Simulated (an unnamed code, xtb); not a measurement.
## C7H4FN: which of two isomers lies lower

Structure a: `C#Cc1ccc(F)nc1`, a singlet. Structure b: `C#Cc1cccc(F)n1`, a singlet. Both are isolated molecules in the gas phase, relaxed with B3LYP/def2-SVP.

a (Å):

```yaml
atoms:
  - { symbol: C, position_ang: [-3.0837, 0.2744, 0.5650] }
  - { symbol: C, position_ang: [-2.1392, -0.3168, 0.0834] }
  - { symbol: C, position_ang: [-1.0271, -1.0112, -0.4874] }
  - { symbol: C, position_ang: [-0.4934, -2.1770, 0.1047] }
  - { symbol: C, position_ang: [0.5879, -2.8137, -0.4907] }
  - { symbol: C, position_ang: [1.0931, -2.2476, -1.6668] }
  - { symbol: C, position_ang: [-0.4161, -0.5555, -1.6726] }
  - { symbol: F, position_ang: [2.1305, -2.8369, -2.2604] }
  - { symbol: N, position_ang: [0.6219, -1.1669, -2.2432] }
  - { symbol: H, position_ang: [-3.9182, 0.7986, 0.9917] }
  - { symbol: H, position_ang: [-0.9327, -2.5695, 1.0239] }
  - { symbol: H, position_ang: [1.0379, -3.7163, -0.0750] }
  - { symbol: H, position_ang: [-0.7955, 0.3447, -2.1671] }
```

b (Å):

```xyz
13

C    -0.5839    1.0715    1.7047
C    -0.5409    0.2314    0.8307
C    -0.5070   -0.7817   -0.1894
C    -1.2165   -1.9840   -0.0207
C    -1.1559   -2.9413   -1.0372
C    -0.4013   -2.6807   -2.1783
C     0.2594   -1.4464   -2.2266
F     0.9905   -1.1664   -3.3069
N     0.2231   -0.5300   -1.2940
H    -0.6148    1.8227    2.4717
H    -1.7967   -2.1523    0.8873
H    -1.6951   -3.8864   -0.9384
H    -0.3142   -3.3864   -3.0054
```

Task: Which of the two would you expect CCSD(T)/def2-SVP + ΔMP2/def2-TZVPP electronic energies to favour?

Result: Structure a; the calculation gives E(b) − E(a) = +1.01 kcal/mol.

Level by level:

```
                             level        geometry  E(b) − E(a) (kcal/mol)  departure from the last row (kcal/mol)  job, with rough time for the two
                          GFN2-xTB        GFN2-xTB                     +0.79                                   −0.22                      optimisation
                         HF/STO-3G        GFN2-xTB                     +1.16                                   +0.15              single point, 0.24 s
                r2SCAN-D4/def2-SVP        GFN2-xTB                     +1.06                                   +0.05               single point, 1.5 s
                    B3LYP/def2-SVP  B3LYP/def2-SVP                     +1.08                                   +0.07                optimisation, 13 s
                       HF/def2-SVP  B3LYP/def2-SVP                     +1.59                                   +0.58           part of the CCSD(T) run
                      MP2/def2-SVP  B3LYP/def2-SVP                     +0.59                                   −0.42           part of the CCSD(T) run
                  CCSD(T)/def2-SVP  B3LYP/def2-SVP                     +1.07                                   +0.05                      single point
CCSD(T)/def2-SVP + ΔMP2/def2-TZVPP  B3LYP/def2-SVP                     +1.01                                                        single point, 33 s
```

As drawn, both hold the same kinds of bond in the same numbers.

The levels shown agree on the order. The largest departure from CCSD(T)/def2-SVP + ΔMP2/def2-TZVPP is that of HF/def2-SVP, 0.58 kcal/mol. The last row adds to CCSD(T) the change of the MP2 difference between the two basis sets, here −0.05 kcal/mol.

With thermal terms from frequencies at re-optimised GFN2-xTB minima (ideal gas, soft modes damped towards free rotors, one conformer each, 298.15 K, 1 atm): the zero-point term adds +0.01 kcal/mol; ΔH is +1.01 and ΔG +1.00 kcal/mol.

The correlated steps freeze 9 core orbitals. Codes used: unnamed code, xtb 6.7.1; the last row on 4 threads of AMD EPYC 9R45 96-Core Processor (Zen 5) on a shared host.
